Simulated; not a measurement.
Species: Si29H34(Cl)2 nanodot, groups spread as far apart as possible (charge 0, multiplicity 1).

These are PBE-D3(BJ)/def2-SVP values and carry that method's errors. No frequencies were computed at this level.

Input:
```yaml
crystal:
  periodic: [false, false, false]
  atoms:
    - { symbol: Si, position_ang: [0.0, 0.0, -0.0249] }
    - { symbol: Si, position_ang: [-1.371402, -1.37139, 1.410121] }
    - { symbol: Si, position_ang: [-1.399984, 1.399991, -1.420498] }
    - { symbol: Si, position_ang: [1.399974, -1.399996, -1.420503] }
    - { symbol: Si, position_ang: [1.371412, 1.371395, 1.410106] }
    - { symbol: Si, position_ang: [-2.688487, -2.688458, -0.083287] }
    - { symbol: Si, position_ang: [-2.737634, -0.056772, -2.747759] }
    - { symbol: Si, position_ang: [-2.736027, 0.057089, 2.742399] }
    - { symbol: Si, position_ang: [-2.728704, 2.728733, 0.043638] }
    - { symbol: Si, position_ang: [-0.056805, -2.737628, -2.747764] }
    - { symbol: Si, position_ang: [0.057065, -2.736032, 2.742394] }
    - { symbol: Si, position_ang: [0.056786, 2.737619, -2.747774] }
    - { symbol: Si, position_ang: [-0.057046, 2.736042, 2.742385] }
    - { symbol: Si, position_ang: [2.728704, -2.728732, 0.043629] }
    - { symbol: Si, position_ang: [2.737615, 0.056762, -2.747779] }
    - { symbol: Si, position_ang: [2.736046, -0.05708, 2.74238] }
    - { symbol: Si, position_ang: [2.688486, 2.688458, -0.083315] }
    - { symbol: Si, position_ang: [-4.114306, -1.478096, -1.505769] }
    - { symbol: Si, position_ang: [-4.090924, 1.474251, 1.469769] }
    - { symbol: Si, position_ang: [-1.478141, -4.114288, -1.505774] }
    - { symbol: Si, position_ang: [-1.480647, -1.480625, -4.108562] }
    - { symbol: Si, position_ang: [-1.481518, 1.481555, 4.104438] }
    - { symbol: Si, position_ang: [-1.474201, 4.090947, 1.469755] }
    - { symbol: Si, position_ang: [1.474211, -4.090942, 1.469759] }
    - { symbol: Si, position_ang: [1.481547, -1.481541, 4.104433] }
    - { symbol: Si, position_ang: [1.480619, 1.48061, -4.108577] }
    - { symbol: Si, position_ang: [1.478131, 4.114282, -1.505798] }
    - { symbol: Si, position_ang: [4.090934, -1.474246, 1.469746] }
    - { symbol: Si, position_ang: [4.114295, 1.47809, -1.505803] }
    - { symbol: H, position_ang: [-3.584215, 0.809964, -3.592718] }
    - { symbol: H, position_ang: [-3.575248, -0.817712, 3.585406] }
    - { symbol: H, position_ang: [-3.57926, 3.579293, -0.815102] }
    - { symbol: H, position_ang: [0.80992, -3.584217, -3.592726] }
    - { symbol: H, position_ang: [-0.817743, -3.575245, 3.585401] }
    - { symbol: H, position_ang: [-0.809945, 3.584205, -3.592732] }
    - { symbol: H, position_ang: [0.817768, 3.575258, 3.585383] }
    - { symbol: H, position_ang: [3.579254, -3.579296, -0.815114] }
    - { symbol: H, position_ang: [3.58419, -0.809976, -3.59274] }
    - { symbol: H, position_ang: [3.575273, 0.817724, 3.585378] }
    - { symbol: H, position_ang: [-4.831887, -2.388375, -2.418313] }
    - { symbol: H, position_ang: [-5.221457, -0.788407, -0.837296] }
    - { symbol: H, position_ang: [-5.184833, 0.787339, 0.779012] }
    - { symbol: H, position_ang: [-4.818184, 2.381792, 2.375902] }
    - { symbol: H, position_ang: [-2.38843, -4.831858, -2.418317] }
    - { symbol: H, position_ang: [-0.788463, -5.221447, -0.837303] }
    - { symbol: H, position_ang: [-2.384048, -2.384015, -4.843034] }
    - { symbol: H, position_ang: [-0.790849, -0.790831, -5.200963] }
    - { symbol: H, position_ang: [-2.392778, 2.392828, 4.818442] }
    - { symbol: H, position_ang: [-0.800561, 0.800596, 5.208205] }
    - { symbol: H, position_ang: [-2.381729, 4.818222, 2.375889] }
    - { symbol: H, position_ang: [-0.787281, 5.184845, 0.778989] }
    - { symbol: H, position_ang: [0.787286, -5.184842, 0.779002] }
    - { symbol: H, position_ang: [2.381745, -4.818213, 2.375889] }
    - { symbol: H, position_ang: [0.800597, -0.800578, 5.208202] }
    - { symbol: H, position_ang: [2.392811, -2.392811, 4.818434] }
    - { symbol: H, position_ang: [0.790812, 0.790813, -5.200972] }
    - { symbol: H, position_ang: [2.384014, 2.383998, -4.843059] }
    - { symbol: H, position_ang: [0.788458, 5.221444, -0.837327] }
    - { symbol: H, position_ang: [2.388413, 4.831849, -2.41835] }
    - { symbol: H, position_ang: [4.818201, -2.381783, 2.375876] }
    - { symbol: H, position_ang: [5.184838, -0.787336, 0.778979] }
    - { symbol: H, position_ang: [5.221451, 0.788404, -0.837335] }
    - { symbol: H, position_ang: [4.83187, 2.388367, -2.418355] }
    - { symbol: Cl, position_ang: [-3.853007, -3.852968, 1.198311] }
    - { symbol: Cl, position_ang: [3.853015, 3.852973, 1.19827] }
basis:
  gaussian: { orbitals: def2-svp }
hamiltonian:
  xc: pbe
  dispersion: d3bj
relax:
  max_steps: 150
  f_tol: 0.02
scf:
  lower_state_search: "off"
```

Output:

```
Functional definition: PBE
these checks for a lower state are left out or cut short: stability, starts, cluster_reference, orbital_swaps, neighbouring_geometries, increment
8046 factors; their error is unknown
mean field evaluation 1: about -253847.4417 eV, gradient 4.2e1 eV
mean field evaluation 2: about -253842.5057 eV, gradient 6.1e1 eV
mean field evaluation 4: about -253854.9466 eV, gradient 6.3e0 eV
mean field evaluation 8: about -253855.0845 eV, gradient 8.9e-1 eV
mean field evaluation 16: about -253854.1808 eV, gradient 3.1e-3 eV
mean field -253854.18076385 eV, -9328.9690745277 hartree, gradient 7.9e-6 eV, S^2 0.000000; 0 other end points of the search recorded, 0 dependent functions left out
reference -253854.18086181 eV, -9328.9690781277 hartree; 237, 237 occupied and 491, 491 virtual orbitals, 8046 factors
relax step   1: F+E_penalty+E_count = -253859.54153496 eV  Δ(F+E_penalty+E_count) = +0.000e0 eV  max|allowed force component| = 5.671e-1 eV/Å  Δτ_max = 0.0000 Å  (23 SCF iters, accepted)
these checks for a lower state are left out or cut short: stability, starts, cluster_reference, orbital_swaps, neighbouring_geometries, increment
8046 factors; their error is unknown
mean field evaluation 32: about -253854.8270 eV, gradient 5.9e-3 eV
mean field -253854.82703477 eV, -9328.9928245458 hartree, gradient 8.7e-6 eV, S^2 0.000000; 0 other end points of the search recorded, 0 dependent functions left out
reference -253854.82713294 eV, -9328.9928281534 hartree; 237, 237 occupied and 491, 491 virtual orbitals, 8046 factors
relax step   2: F+E_penalty+E_count = -253860.27390896 eV  Δ(F+E_penalty+E_count) = -7.324e-1 eV  max|allowed force component| = 3.583e-1 eV/Å  Δτ_max = 0.1927 Å  (22 SCF iters, accepted)
these checks for a lower state are left out or cut short: stability, starts, cluster_reference, orbital_swaps, neighbouring_geometries, increment
8046 factors; their error is unknown
mean field -253855.09094760 eV, -9329.0025231635 hartree, gradient 2.9e-6 eV, S^2 0.000000; 0 other end points of the search recorded, 0 dependent functions left out
reference -253855.09104598 eV, -9329.0025267790 hartree; 237, 237 occupied and 491, 491 virtual orbitals, 8046 factors
relax step   3: F+E_penalty+E_count = -253860.50668413 eV  Δ(F+E_penalty+E_count) = -2.328e-1 eV  max|allowed force component| = 1.012e-1 eV/Å  Δτ_max = 0.0846 Å  (21 SCF iters, accepted)
these checks for a lower state are left out or cut short: stability, starts, cluster_reference, orbital_swaps, neighbouring_geometries, increment
8046 factors; their error is unknown
mean field -253855.09594567 eV, -9329.0027068393 hartree, gradient 2.0e-6 eV, S^2 0.000000; 0 other end points of the search recorded, 0 dependent functions left out
reference -253855.09604389 eV, -9329.0027104487 hartree; 237, 237 occupied and 491, 491 virtual orbitals, 8046 factors
relax step   4: F+E_penalty+E_count = -253860.52246745 eV  Δ(F+E_penalty+E_count) = -1.578e-2 eV  max|allowed force component| = 3.683e-2 eV/Å  Δτ_max = 0.0234 Å  (22 SCF iters, accepted)
these checks for a lower state are left out or cut short: stability, starts, cluster_reference, orbital_swaps, neighbouring_geometries, increment
8046 factors; their error is unknown
mean field -253855.09764562 eV, -9329.0027693112 hartree, gradient 2.1e-6 eV, S^2 0.000000; 0 other end points of the search recorded, 0 dependent functions left out
reference -253855.09774366 eV, -9329.0027729141 hartree; 237, 237 occupied and 491, 491 virtual orbitals, 8046 factors
relax step   5: F+E_penalty+E_count = -253860.52939666 eV  Δ(F+E_penalty+E_count) = -6.929e-3 eV  max|allowed force component| = 1.290e-2 eV/Å  Δτ_max = 0.0326 Å  (22 SCF iters, accepted)
Total energy: -253860.52949470 eV, -9329.2023860832 hartree
Atom 0 at    -0.000000    -0.000000    -0.028051 Å, force    -0.000000    -0.000000    -0.005218 eV/Å
Atom 1 at    -1.345192    -1.345180     1.352197 Å, force     0.000891     0.000891    -0.002540 eV/Å
Atom 2 at    -1.363108     1.363115    -1.376034 Å, force     0.003539    -0.003539     0.006457 eV/Å
Atom 3 at     1.363098    -1.363119    -1.376039 Å, force    -0.003539     0.003539     0.006457 eV/Å
Atom 4 at     1.345201     1.345185     1.352182 Å, force    -0.000891    -0.000891    -0.002540 eV/Å
Atom 5 at    -2.693786    -2.693757    -0.024653 Å, force    -0.002408    -0.002408     0.012898 eV/Å
Atom 6 at    -2.722546    -0.002727    -2.737542 Å, force    -0.004936     0.002984     0.001514 eV/Å
Atom 7 at    -2.724460     0.000674     2.710154 Å, force     0.000659    -0.001653    -0.000329 eV/Å
Atom 8 at    -2.721445     2.721474    -0.006055 Å, force     0.000526    -0.000526    -0.001865 eV/Å
Atom 9 at    -0.002760    -2.722541    -2.737547 Å, force     0.002984    -0.004936     0.001514 eV/Å
Atom 10 at     0.000650    -2.724464     2.710149 Å, force    -0.001653     0.000659    -0.000329 eV/Å
Atom 11 at     0.002741     2.722532    -2.737556 Å, force    -0.002984     0.004936     0.001514 eV/Å
Atom 12 at    -0.000631     2.724474     2.710140 Å, force     0.001653    -0.000659    -0.000329 eV/Å
Atom 13 at     2.721445    -2.721473    -0.006064 Å, force    -0.000526     0.000526    -0.001865 eV/Å
Atom 14 at     2.722527     0.002717    -2.737561 Å, force     0.004936    -0.002984     0.001514 eV/Å
Atom 15 at     2.724478    -0.000665     2.710135 Å, force    -0.000659     0.001653    -0.000329 eV/Å
Atom 16 at     2.693786     2.693758    -0.024681 Å, force     0.002408     0.002408     0.012898 eV/Å
Atom 17 at    -4.085431    -1.466438    -1.476997 Å, force     0.002915    -0.000177    -0.003722 eV/Å
Atom 18 at    -4.084470     1.464000     1.454797 Å, force     0.008749    -0.000151    -0.000270 eV/Å
Atom 19 at    -1.466483    -4.085413    -1.477001 Å, force    -0.000177     0.002915    -0.003722 eV/Å
Atom 20 at    -1.469933    -1.469911    -4.097099 Å, force    -0.001039    -0.001039     0.002287 eV/Å
Atom 21 at    -1.468520     1.468557     4.068139 Å, force    -0.001715     0.001715    -0.006552 eV/Å
Atom 22 at    -1.463951     4.084493     1.454783 Å, force     0.000150    -0.008749    -0.000270 eV/Å
Atom 23 at     1.463960    -4.084488     1.454787 Å, force    -0.000150     0.008749    -0.000270 eV/Å
Atom 24 at     1.468549    -1.468543     4.068134 Å, force     0.001715    -0.001715    -0.006552 eV/Å
Atom 25 at     1.469905     1.469896    -4.097113 Å, force     0.001039     0.001039     0.002287 eV/Å
Atom 26 at     1.466473     4.085407    -1.477025 Å, force     0.000177    -0.002915    -0.003722 eV/Å
Atom 27 at     4.084480    -1.463995     1.454774 Å, force    -0.008749     0.000151    -0.000270 eV/Å
Atom 28 at     4.085420     1.466432    -1.477030 Å, force    -0.002915     0.000177    -0.003722 eV/Å
Atom 29 at    -3.596498     0.876592    -3.602821 Å, force     0.005590    -0.002915     0.000423 eV/Å
Atom 30 at    -3.578911    -0.900461     3.569782 Å, force     0.002325     0.001422    -0.003524 eV/Å
Atom 31 at    -3.585950     3.585983    -0.895526 Å, force     0.002034    -0.002034     0.002302 eV/Å
Atom 32 at     0.876547    -3.596501    -3.602830 Å, force    -0.002914     0.005590     0.000423 eV/Å
Atom 33 at    -0.900492    -3.578907     3.569777 Å, force     0.001422     0.002325    -0.003524 eV/Å
Atom 34 at    -0.876572     3.596489    -3.602835 Å, force     0.002914    -0.005590     0.000423 eV/Å
Atom 35 at     0.900517     3.578920     3.569758 Å, force    -0.001422    -0.002325    -0.003524 eV/Å
Atom 36 at     3.585944    -3.585986    -0.895538 Å, force    -0.002034     0.002034     0.002302 eV/Å
Atom 37 at     3.596473    -0.876603    -3.602843 Å, force    -0.005590     0.002915     0.000423 eV/Å
Atom 38 at     3.578936     0.900473     3.569753 Å, force    -0.002326    -0.001422    -0.003524 eV/Å
Atom 39 at    -4.709857    -2.454651    -2.431923 Å, force     0.001727    -0.004756    -0.009597 eV/Å
Atom 40 at    -5.189408    -0.760666    -0.743026 Å, force    -0.004468     0.007915     0.002616 eV/Å
Atom 41 at    -5.191141     0.746873     0.733059 Å, force    -0.002135     0.003426     0.000802 eV/Å
Atom 42 at    -4.715110     2.436245     2.423165 Å, force     0.001736     0.005476     0.006965 eV/Å
Atom 43 at    -2.454705    -4.709827    -2.431927 Å, force    -0.004756     0.001727    -0.009597 eV/Å
Atom 44 at    -0.760722    -5.189399    -0.743033 Å, force     0.007915    -0.004468     0.002616 eV/Å
Atom 45 at    -2.441990    -2.441957    -4.722199 Å, force    -0.006612    -0.006612    -0.000763 eV/Å
Atom 46 at    -0.753060    -0.753043    -5.207380 Å, force    -0.000433    -0.000433     0.002679 eV/Å
Atom 47 at    -2.440342     2.440392     4.694587 Å, force    -0.005541     0.005541    -0.002057 eV/Å
Atom 48 at    -0.752229     0.752264     5.179214 Å, force    -0.000180     0.000180    -0.000267 eV/Å
Atom 49 at    -2.436183     4.715149     2.423153 Å, force    -0.005476    -0.001736     0.006965 eV/Å
Atom 50 at    -0.746815     5.191152     0.733036 Å, force    -0.003426     0.002135     0.000802 eV/Å
Atom 51 at     0.746820    -5.191150     0.733049 Å, force     0.003426    -0.002135     0.000801 eV/Å
Atom 52 at     2.436200    -4.715140     2.423152 Å, force     0.005476     0.001736     0.006965 eV/Å
Atom 53 at     0.752265    -0.752246     5.179212 Å, force     0.000180    -0.000180    -0.000267 eV/Å
Atom 54 at     2.440374    -2.440375     4.694578 Å, force     0.005541    -0.005541    -0.002057 eV/Å
Atom 55 at     0.753023     0.753024    -5.207388 Å, force     0.000433     0.000433     0.002679 eV/Å
Atom 56 at     2.441957     2.441940    -4.722225 Å, force     0.006612     0.006612    -0.000763 eV/Å
Atom 57 at     0.760717     5.189396    -0.743057 Å, force    -0.007915     0.004468     0.002616 eV/Å
Atom 58 at     2.454688     4.709818    -2.431960 Å, force     0.004756    -0.001727    -0.009597 eV/Å
Atom 59 at     4.715127    -2.436236     2.423140 Å, force    -0.001736    -0.005476     0.006965 eV/Å
Atom 60 at     5.191146    -0.746870     0.733026 Å, force     0.002135    -0.003426     0.000802 eV/Å
Atom 61 at     5.189403     0.760663    -0.743065 Å, force     0.004468    -0.007915     0.002616 eV/Å
Atom 62 at     4.709840     2.454643    -2.431965 Å, force    -0.001727     0.004756    -0.009597 eV/Å
Atom 63 at    -3.886089    -3.886050     1.252062 Å, force     0.011218     0.011218     0.000274 eV/Å
Atom 64 at     3.886097     3.886055     1.252020 Å, force    -0.011218    -0.011218     0.000274 eV/Å
Dipole moment:    -0.000001    -0.000000    -0.241671 e Å
Checks for a lower state left out: stability, starts, cluster_reference, orbital_swaps, neighbouring_geometries, increment
```

Cost: around 10 core-minutes (rough).
